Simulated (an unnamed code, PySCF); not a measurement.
Noncovalent pair: hydrogen isocyanide (SMILES [C-]#[NH+]) (first 3 atoms) with hydrogen isocyanide (SMILES [C-]#[NH+]); geometry from B3LYP-D3(BJ)/def2-TZVP.
(charge 0, multiplicity 1):
```xyz
6

C     -0.2166     0.3936    -1.1305
N     -0.1158     0.3302     0.0263
H     -0.0279     0.2747     1.0361
C      0.1490     0.1636     3.0787
N      0.2492     0.1013     4.2313
H      0.3356     0.0476     5.2247
```

Quantity: the interaction energy.

Interaction energies are E(AB) − E(A) − E(B) at the monomers' geometry in the complex; basis-set methods are counterpoise corrected.

Cores are frozen in the correlated methods. CBS: X⁻³ extrapolation of the correlation energy, Hartree–Fock from the larger set.

Programs: unnamed code; PySCF for the dispersion terms.

Costs are ratios of core time to PBE/def2-TZVPPD (roughly 2.9 s), for whole runs (searches for the state included, and forces where a run took them) on one shared machine, so rough; each difference counts from -31.5 kJ/mol (MP2/CBS(aug-cc-pVTZ, aug-cc-pVQZ) + ΔCCSD(T)/aug-cc-pVTZ, a level with limits of its own).

A star marks coupled-cluster runs past 200 virtual orbitals, where the program's memory plan changes under this machine's limit, so their costs aren't comparable with smaller runs.

```
level                         basis functions   cost  difference (kJ/mol)
----------------------------  ---------------  -----  -------------------
revPBE/def2-TZVPPD                        182   ×0.9                  5.8
revPBE-D3(BJ)/def2-TZVPPD                 182   ×0.9                  0.1
BLYP/def2-TZVPPD                          182     ×1                  4.5
PBE/def2-TZVPPD                           182     ×1                 -0.6
PBE0/def2-TZVPPD                          182     ×2                  0.3
r2SCAN-D3(BJ)/def2-TZVPPD                 182     ×2                  0.5
CAM-B3LYP-D3(BJ)/def2-TZVPPD              182     ×2                 -1.2
B2PLYP-D3(BJ)/def2-TZVPPD                 182     ×3                 -1.1
wB97M-V/def2-TZVPPD                       182     ×4                  2.0
MP2/aug-cc-pVQZ                           412     ×4                 -2.6
CCSD(T)/aug-cc-pVDZ                       110     ×6                  3.1
CCSD(T)/aug-cc-pVTZ                       230  ×400*                  0.8
```

With a budget of 100 times the cost of PBE/def2-TZVPPD, the closest level: revPBE-D3(BJ)/def2-TZVPPD, at 0.1 kJ/mol; next is PBE0/def2-TZVPPD at 0.3 kJ/mol.

With a budget of 30 times the cost of PBE/def2-TZVPPD, the closest level: revPBE-D3(BJ)/def2-TZVPPD, at 0.1 kJ/mol; next is PBE0/def2-TZVPPD at 0.3 kJ/mol.
